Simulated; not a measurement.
PBE against CCSD(T) for BeCl. Each level is taken at its own relaxed geometries (where no basis is named, def2-TZVP; correlated levels with the program's default frozen cores; DFT functionals carry a dispersion term only where D3 is named; B3LYP without a tag has the VWN-RPA local term).

The structure compared is the lowest at CCSD(T) among those that both levels reach and that pass the checks made (modes over 15 cm⁻¹, clear bonding, no singlet with degenerate open orbitals and, where defined, T1 under 0.022 for singlets or 0.03 for open shells and <S²> within 0.1 of the pure value). Its geometry at PBE:

```xyz
2

Be    -0.5210    -0.5501    -0.5044
Cl     0.5210     0.5501     0.5044
```
Charge 0, spin multiplicity 2.

```json
[
 {"quantity": "mean Cl–Be bond of the doublet (Å)", "B3LYP/6-31G*": "1.815", "PBE": "1.820", "r2SCAN": "1.817", "B3LYP (VWN5)": "1.817", "PBE0": "1.812", "MP2/6-31G*": "1.798", "CCSD(T)": "?"},
 {"quantity": "highest mode of the doublet (cm⁻¹)", "B3LYP/6-31G*": "833", "PBE": "808", "r2SCAN": "821", "B3LYP (VWN5)": "815", "PBE0": "827", "MP2/6-31G*": "882", "CCSD(T)": "?"}
]
```

Problem. Estimate the withheld CCSD(T) values from the levels shown.

Solution. 
- mean Cl–Be bond of the doublet (Å), CCSD(T): 1.824
- highest mode of the doublet (cm⁻¹), CCSD(T): 819

PBE − CCSD(T): mean Cl–Be bond of the doublet (Å) -0.004; highest mode of the doublet (cm⁻¹) -11.

Open shells are unrestricted. CCSD(T) started from a stationary point reached with PBE0/def2-TZVP. Multiplicity 4 is left out (unconverged or unlike at the two levels, or too high above the lowest end found). The multiplicity alone is fixed; the levels may sit in different spatial states. 

CCSD(T) is a level with limits of its own, so these are differences from it and not errors. Differences are taken before rounding.
Like structures have the same bonds, angles within 12° and torsions within 30°; open shells and d-metal species must also agree within 0.045 Å and 12 % in the top mode, and such a diatomic may not be both longer by over 0.015 Å and stiffer by over 3 % at one level, to screen out the grossest mismatches of electronic state.
MP2/6-31G*, CCSD(T): Frozen core orbitals: 5, fewer than the noble-gas cores hold.
Bonds are judged by distance (1.2 times the sum of covalent radii, 1.32 for bridging hydrogen, 1.5 where pieces are held stiffly; atoms across a flat four-ring of two O, N, S or halogen bridges, and doubly bridged s-block atoms, are not joined).
